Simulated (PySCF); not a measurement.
**Finite-field polarisability of O²⁺ (oxygen, charge +2)**

[He] 2s2 2p2, high-spin 3P determinant. All numbers are calculated (PySCF 2.14, no relativity, point nucleus, in aug-cc-pVTZ). Frozen: 1s2. Energy changes in a uniform field (μhartree):

```csv
axis,F (au),HF,MP2,CCSD,CCSD(T)
x,0.01,-95.867,-88.116,-87.632,-87.633
x,0.02,-383.446,-352.505,-350.541,-350.543
y,0.011,-105.350,-100.522,-98.902,-98.866
y,0.022,-421.383,-402.095,-395.610,-395.469
```

By symmetry the remaining axis equals y.

Derive α along x at CCSD(T) from the two fields.

With ΔE = −αF²/2 − γF⁴/24, α = −(16 ΔE(F) − ΔE(2F))/(6F²) = 1.753 bohr³.

And the mean polarisability at each level?

The components xx, yy, zz at CCSD(T) are 1.753, 1.634, 1.634, the third axis being equal by symmetry to one of the two computed. Means: HF 1.800, MP2 1.695, CCSD 1.674, CCSD(T) 1.674 bohr³.
